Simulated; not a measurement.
One group Y is varied and pulled off as a radical: Y-Bi(OH)2. Isolated molecules, 0 K electronic values unless said otherwise. Each species was relaxed from one start; no search for lower structures was made at this level. In the def2 sets, heavy atoms carry core potentials. Strings in code marks are SMILES.

The HOMO from two functionals at the same geometries (PBE0-D3(BJ)/def2-SVP), both: PBE-D3(BJ)/def2-TZVP and B3LYP-D3(BJ)/def2-TZVP. B3LYP has the VWN-RPA correlation part, as in Gaussian.

```csv
species,PBE-D3(BJ)/def2-TZVP (eV)
Y = n-butyl,-6.04
Y = allyl (`C(=C)[CH2][Bi]([OH])[OH]`),-5.68
Y = phenyl (`[OH][Bi]([OH])[c]1ccccc1`),-6.45
"Y = trifluoromethyl (`[Bi]([OH])([OH])[C](F)(F)F` (H–O–Bi–O torsion 59°, O–Bi–O–H torsion -57°))",-6.79
"Y = 2,2,2-trifluoroethyl (`FC(F)([CH2][Bi]([OH])[OH])F`)",-6.43
Y = cyclopentyl (`[OH][Bi]([OH])[CH]1CCCC1`),-5.95
```

### Question
What does B3LYP-D3(BJ)/def2-TZVP give for each?

### Answer

- Y = n-butyl: -7.01
- Y = allyl (`C(=C)[CH2][Bi]([OH])[OH]`): -6.53
- Y = phenyl (`[OH][Bi]([OH])[c]1ccccc1`): -7.40
- Y = trifluoromethyl (`[Bi]([OH])([OH])[C](F)(F)F` (H–O–Bi–O torsion 59°, O–Bi–O–H torsion -57°)): -8.07
- Y = 2,2,2-trifluoroethyl (`FC(F)([CH2][Bi]([OH])[OH])F`): -7.62
- Y = cyclopentyl (`[OH][Bi]([OH])[CH]1CCCC1`): -6.91
Over these rows, drawn at random from the members with no instability flagged (it was tested for open shells, ions and some series alone), PBE minus B3LYP-D3(BJ): mean +1.03 eV, from +0.85 eV to +1.28 eV.
